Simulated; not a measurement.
Values are calculated unless marked as measured or tabulated.
A nucleus of charge 101.3 with 100 electrons, 100 electrons, occupied as [Rn] 5f13 7s1. Level of theory: scalar-relativistic Kohn-Sham, LDA (Slater exchange, Perdew-Wang correlation), spin-unpolarised, spherical densities, finite nucleus; Fermi nuclear charge, rms radius 5.89 fm (estimated from 0.836 A^(1/3) + 0.57 fm) (a radial shooting solver on a logarithmic mesh with Libxc functionals).

Normalised radial functions P(r) = r R(r), r in bohr:

```
   r/bohr * 5s, o 5d (the largest magnitude, 1.53, reaches the edge; | marks zero, & curves that meet)
0.0007927                             o  *
 0.001092                             o   *
 0.001491                             o    *
 0.002054                             o    *
 0.002806                             o     *
 0.003864                             o     *
 0.005278                             o     *
 0.007269                             o    *
 0.009931                             o  *
  0.01368                            *|o
  0.01883                        *    |o
  0.02573                     *       |  o
  0.03543                     *       |    o
  0.04841                          *  |      o
  0.06666                             |     *   o
  0.09107                             |        o  *
   0.1254                             |  o  *
   0.1713                  *  o       |
    0.236            *  o             |
   0.3223                      o      |*
   0.4439                             |           o            *
   0.6065                             |                       o  *
   0.8352                             |            *       o
    1.141                             |  *      o
    1.571                             *  o
    2.147                             &
    2.956                             &
    4.039                             &
    5.562                             &
    7.598                             &
    10.46                             &
```

5s: eigenvalue -470.81 eV, 4 radial nodes at r = 0.0128, 0.0542, 0.141, 0.318 bohr, <r> = 0.552 bohr, 90 % of the charge inside 0.778 bohr. 5d: eigenvalue -154.49 eV, 2 radial nodes at r = 0.137, 0.366 bohr, <r> = 0.725 bohr, 90 % of the charge inside 1.05 bohr.

Timing: the run behind this took 0.18 s (wall time) on one thread (processor not recorded).
